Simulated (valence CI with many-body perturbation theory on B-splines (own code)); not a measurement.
# Sg99+: electric-dipole lines

Method: relativistic CI+MBPT: five valence electrons over a frozen Dirac-Fock core [He], radial functions for each j: 9 s, 9 p, 8 d, 6 f, 3 g, 1 h, with the one-electron correlation potential Σ1 (screened to all orders), the two-electron term Σ2, the three-electron term Σ3, Breit, model QED; selected single and double excitations, second order for the rest (own B-spline code, finite nucleus).

No measured spectrum was set against this ion. As an estimate, large intervals hold to a few tenths of a per cent, small ones and those within an open d or f shell to about a per cent. Among the levels kept, up to 1500 cm⁻¹ of a level comes from second order outside the variational space, and about a tenth of that is noise between levels of different J, which matters for small intervals.

Lines 101 to 150 of 263 in falling wavelength, among levels below 2159.0 Ry, chosen from the strongest by gf and those to the six lowest levels. Wavelengths and rates use the calculated energies. Electric multipoles are in the length gauge, E1 and E2 with the static RPA response of the core. Weak lines are less certain than strong ones. Lines between different terms over intervals too small for the method are left out, as are lines whose strength nearly cancels. The highest levels of a list are the least certain.

Levels are named by their leading jj configuration (3d3/2^4 stands for four electrons in 3d with j = 3/2), which in mixed levels can hold well under half, so a name can repeat and another be missing. Letters in brackets count levels of one name in rising energy.

```csv
λ vac (nm),Upper,Lower,A (s⁻¹),S (a.u.)
0.1387,(2s 2p1/2 2p3/2^3) J=3/2 [b],(2s^2 2p1/2 2p3/2^2) J=1/2,3.02e+14,1.59e-03
0.1387,(2s 2p1/2 2p3/2^3) J=1/2,(2s^2 2p1/2 2p3/2^2) J=1/2,3.13e+14,8.24e-04
0.1385,(2p1/2 2p3/2^4) J=1/2,(2s 2p1/2 2p3/2^3) J=1/2,6.18e+14,1.62e-03
0.1385,(2p1/2 2p3/2^4) J=1/2,(2s 2p1/2 2p3/2^3) J=3/2 [b],1.25e+15,3.29e-03
0.1385,(2s 2p1/2^2 2p3/2 3p3/2) J=5/2 [b],(2s^2 2p1/2^2 3p3/2) J=3/2,4.57e+14,3.59e-03
0.1383,(2s 2p1/2^2 2p3/2 3p1/2) J=1/2,(2s^2 2p1/2^2 3p1/2) J=1/2,6.22e+14,1.63e-03
0.1383,(2s 2p1/2^2 2p3/2 3p1/2) J=3/2 [b],(2s^2 2p1/2^2 3p1/2) J=1/2,6.43e+14,3.36e-03
0.1383,(2s 2p1/2^2 2p3/2 3d3/2) J=3/2 [b],(2s^2 2p1/2^2 3d3/2) J=3/2,6.31e+14,3.30e-03
0.1383,(2s 2p1/2^2 2p3/2 3s) J=1/2,(2s^2 2p1/2^2 3s) J=1/2,5.84e+14,1.52e-03
0.1383,(2s 2p1/2^2 2p3/2 3d3/2) J=5/2 [b],(2s^2 2p1/2^2 3d3/2) J=3/2,6.43e+14,5.03e-03
0.1382,(2s 2p3/2^4) J=1/2,(2s^2 2p3/2^3) J=3/2,9.53e+14,2.48e-03
0.1380,(2s 2p1/2^2 2p3/2 3p3/2) J=3/2 [b],(2s^2 2p1/2^2 3p3/2) J=3/2,5.67e+14,2.94e-03
0.1380,(2s 2p1/2^2 2p3/2 3d3/2) J=1/2 [b],(2s^2 2p1/2^2 3d3/2) J=3/2,6.34e+14,1.65e-03
0.1380,(2s 2p1/2^2 2p3/2 3s) J=3/2 [b],(2s^2 2p1/2^2 3s) J=1/2,5.86e+14,3.04e-03
0.1378,(2s 2p1/2^2 2p3/2 3p3/2) J=1/2 [b],(2s^2 2p1/2^2 3p3/2) J=3/2,4.46e+14,1.15e-03
0.1378,(2s 2p1/2^2 2p3/2^2) J=1/2,(2s^2 2p1/2^2 2p3/2) J=3/2,4.90e+14,1.26e-03
0.1378,(2s 2p1/2^2 2p3/2^2) J=3/2,(2s^2 2p1/2^2 2p3/2) J=3/2,9.55e+14,4.93e-03
0.1371,(2s 2p1/2 2p3/2^3) J=3/2 [b],(2s^2 2p1/2 2p3/2^2) J=5/2,7.74e+14,3.94e-03
0.1369,(2s 2p1/2 2p3/2^3) J=3/2 [b],(2s^2 2p1/2 2p3/2^2) J=3/2,4.45e+13,2.26e-04
0.1369,(2s 2p1/2 2p3/2^3) J=1/2,(2s^2 2p1/2 2p3/2^2) J=3/2,8.15e+14,2.06e-03
0.1359,(2p1/2^2 2p3/2^3) J=3/2,(2s 2p1/2^2 2p3/2^2) J=5/2,2.48e+14,1.23e-03
0.1296,(2s^2 2p1/2^2 4d3/2) J=3/2,(2s^2 2p1/2^2 3p1/2) J=1/2,4.15e+14,1.78e-03
0.1278,(2s^2 2p1/2^2 4p3/2) J=3/2,(2s^2 2p1/2^2 3s) J=1/2,1.01e+14,4.15e-04
0.1107,(2s^2 2p1/2^2 3p3/2) J=3/2,(2s 2p1/2^2 2p3/2^2) J=5/2,9.55e+10,2.56e-07
0.07371,(2s^2 2p1/2 2p3/2 3p1/2) J=3/2 [a],(2s 2p1/2^2 2p3/2^2) J=1/2,2.21e+11,1.75e-07
0.07325,(2s^2 2p1/2 2p3/2 3p1/2) J=3/2 [b],(2s 2p1/2^2 2p3/2^2) J=1/2,3.64e+12,2.82e-06
0.07291,(2s^2 2p1/2 2p3/2 3p1/2) J=3/2 [a],(2s 2p1/2^2 2p3/2^2) J=5/2,2.46e+11,1.88e-07
0.07289,(2s^2 2p1/2 2p3/2 3p1/2) J=5/2,(2s 2p1/2^2 2p3/2^2) J=5/2,6.76e+11,7.75e-07
0.07259,(2s 2p1/2 2p3/2^3) J=3/2 [a],(2s^2 2p1/2^2 2p3/2) J=3/2,1.31e+11,9.86e-08
0.07255,(2s^2 2p1/2^2 4p1/2) J=1/2,(2s 2p1/2^2 2p3/2^2) J=1/2,1.32e+12,4.99e-07
0.07246,(2s^2 2p1/2 2p3/2 3p1/2) J=3/2 [b],(2s 2p1/2^2 2p3/2^2) J=5/2,4.74e+12,3.56e-06
0.07190,(2s 2p1/2^2 2p3/2 3s) J=3/2 [a],(2s 2p1/2^2 2p3/2^2) J=1/2,5.27e+14,3.87e-04
0.07186,(2s 2p1/2 2p3/2^3) J=3/2 [b],(2s^2 2p1/2^2 2p3/2) J=3/2,3.38e+11,2.47e-07
0.07185,(2s 2p1/2 2p3/2^3) J=1/2,(2s^2 2p1/2^2 2p3/2) J=3/2,7.48e+11,2.74e-07
0.07159,(2s^2 2p1/2 2p3/2 3s) J=3/2 [a],(2s^2 2p1/2 2p3/2^2) J=1/2,2.42e+12,1.75e-06
0.07152,(2s^2 2p1/2 2p3/2 3s) J=1/2,(2s^2 2p1/2 2p3/2^2) J=1/2,5.39e+14,1.95e-04
0.07152,(2s 2p3/2^4) J=1/2,(2s^2 2p1/2 2p3/2^2) J=3/2,9.79e+11,3.53e-07
0.07148,(2s^2 2p1/2 2p3/2 3s) J=3/2 [b],(2s^2 2p1/2 2p3/2^2) J=1/2,5.36e+14,3.87e-04
0.07144,(2s 2p1/2^2 2p3/2 3s) J=1/2,(2s 2p1/2^2 2p3/2^2) J=3/2,1.33e+15,4.80e-04
0.07143,(2s 2p1/2^2 2p3/2 3s) J=1/2,(2s 2p1/2^2 2p3/2^2) J=1/2,5.47e+14,1.97e-04
0.07136,(2s 2p1/2^2 2p3/2 3s) J=5/2,(2s 2p1/2^2 2p3/2^2) J=5/2,7.57e+14,8.15e-04
0.07135,(2s 2p1/2^2 2p3/2 3s) J=3/2 [b],(2s 2p1/2^2 2p3/2^2) J=3/2,7.14e+14,5.12e-04
0.07130,(2s^2 2p1/2^2 3s) J=1/2,(2s^2 2p1/2^2 2p3/2) J=3/2,1.60e+15,5.72e-04
0.07116,(2s^2 2p1/2 2p3/2 3s) J=3/2 [a],(2s^2 2p1/2 2p3/2^2) J=5/2,1.29e+14,9.16e-05
0.07114,(2s 2p1/2^2 2p3/2 3s) J=3/2 [a],(2s 2p1/2^2 2p3/2^2) J=5/2,1.21e+15,8.61e-04
0.07111,(2s^2 2p1/2 2p3/2 3s) J=5/2,(2s^2 2p1/2 2p3/2^2) J=5/2,7.55e+14,8.04e-04
0.07110,(2s^2 2p1/2 2p3/2 3s) J=3/2 [a],(2s^2 2p1/2 2p3/2^2) J=3/2,6.86e+14,4.87e-04
0.07105,(2s^2 2p1/2 2p3/2 3s) J=3/2 [b],(2s^2 2p1/2 2p3/2^2) J=5/2,1.16e+15,8.24e-04
0.07105,(2s^2 2p1/2 2p3/2 3s) J=5/2,(2s^2 2p1/2 2p3/2^2) J=3/2,5.36e+13,5.70e-05
0.07104,(2s^2 2p1/2 2p3/2 3s) J=1/2,(2s^2 2p1/2 2p3/2^2) J=3/2,1.34e+15,4.74e-04
```

Timing: the calculation behind this took 2.8 min on one thread of Intel Xeon Platinum 8581C (Emerald Rapids). The host was shared, so the time is rough.
